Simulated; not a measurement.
Ge2+, 30 electrons, occupied as [Ar] 3d9 4s2 4f1 (not the ground configuration). Calculated with a radial shooting solver on a logarithmic mesh with Libxc functionals: scalar-relativistic Kohn-Sham, RPBE, spin-polarised, spherical densities, point nucleus; open shells are filled with parallel spins first.

Normalised radial functions P(r) = r R(r), r in bohr:

r,4s up,4f up
0.005108,0.0700,0.0000
0.007994,0.0979,0.0000
0.01251,0.1286,0.0000
0.01943,0.1512,0.0000
0.03041,0.1436,0.0000
0.0476,0.0721,0.0000
0.0739,-0.0755,0.0000
0.1157,-0.2363,0.0001
0.181,-0.2130,0.0005
0.2811,0.1124,0.0017
0.44,0.4203,0.0053
0.6887,0.1326,0.0154
1.069,-0.5600,0.0422
1.674,-0.8469,0.1112
2.62,-0.4612,0.2463
4.067,-0.0890,0.4223
6.366,-0.0042,0.4210
9.964,0.0000,0.1449
15.47,0.0000,0.0116

4s up: eigenvalue -38.013 eV, 3 radial nodes at r = 0.0605, 0.249, 0.753 bohr, <r> = 1.79 bohr, 90 % of the charge inside 2.61 bohr. 4f up: eigenvalue -6.504 eV, 0 radial nodes, <r> = 5.64 bohr, 90 % of the charge inside 8.16 bohr.

The calculation behind this took 0.27 s (wall time) on one thread (processor not recorded).
